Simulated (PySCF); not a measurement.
CH₇GaO, neutral, multiplicity 1. Atoms are numbered in the order given.

```xyz
10

Ga     0.4567     0.1236     0.0000
H      1.1957    -0.2500     1.3530
H      1.1957    -0.2500    -1.3530
C     -0.9263     1.5311     0.0000
H     -1.5680     1.4714    -0.8937
H     -1.5680     1.4714     0.8937
H     -0.4536     2.5281     0.0000
O     -0.7853    -1.6913     0.0000
H     -0.5591    -2.2293    -0.7711
H     -0.5591    -2.2293     0.7711
```

The structure is a stationary point at ωB97X-D3(BJ)/def2-SVP. The structure was generated by enumeration; whether it is a known compound was not checked.

The numbers are results of PySCF with PBE/def2-TZVPD, not measurements.

The molecule is in vacuum.

The total energy is -2041.99948 hartree and the point group comes out as Cs. The highest occupied level is -6.13 eV, the lowest empty level is -1.62 eV and the orbital gap is 4.51 eV. The dipole moment is 3.43 D. The quadrupole, principal values (traceless, Buckingham form, about the centre of nuclear charge) comes out as -8.71, -3.77, 12.48 D·Å, the mean static polarisability comes out as 58.8 bohr³ (8.71 Å³) and the polarisability, principal values comes out as 53.1, 56.6, 66.6 bohr³.
